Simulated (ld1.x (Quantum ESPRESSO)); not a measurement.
# Reading a pseudo-wave (polonium (Po))

Columns: radius, all-electron u(r) and pseudo u(r) of the 6p shell (level -21.48 eV) of polonium in the configuration [Xe] 4f14 5d10 6s2 6p2; LDA (PZ), scalar-relativistic, TM semilocal scheme, ld1.x (Quantum ESPRESSO) 7.5.

```
r (bohr)  all-electron  pseudo
   0.115       -0.1599  0.0025
   0.230        0.1232  0.0101
   0.345        0.2120  0.0230
   0.460       -0.0152  0.0416
   0.575       -0.2488  0.0665
   0.690       -0.3581  0.0984
   0.805       -0.3411  0.1380
   0.920       -0.2381  0.1857
   1.035       -0.0909  0.2417
   1.150        0.0695  0.3053
   1.265        0.2235  0.3749
   1.380        0.3605  0.4476
   1.495        0.4757  0.5197
   1.610        0.5679  0.5866
   1.725        0.6379  0.6442
   1.840        0.6876  0.6890
   1.955        0.7196  0.7197
   2.070        0.7362  0.7362
   2.185        0.7402  0.7402
   2.300        0.7336  0.7336
   2.415        0.7186  0.7186
   2.530        0.6970  0.6970
   2.645        0.6704  0.6704
   2.760        0.6403  0.6403
   2.875        0.6076  0.6076
   2.990        0.5734  0.5734
```

(1) How many radial nodes do the two functions have?

(2) At about which radius was the pseudo-wave matched?

(3) Is the pseudo-wave norm-conserving?

## Answers

(1) The all-electron 6p function has n − l − 1 = 4 (the table is too coarse to show those close to the nucleus); the pseudo-wave has 0, since the states of the same l below it are removed with the core.

(2) 2.30 bohr. The columns agree to 0.0005 from 1.96 bohr on; several derivatives are matched, so the curves merge somewhat inside the radius.

(3) Yes: the TM semilocal scheme keeps the norm inside the radius equal to the all-electron one, which fixes the energy derivative of the logarithmic derivative at the level.

Timing: the run behind this took 4.3 s of wall time on one thread (processor not recorded).
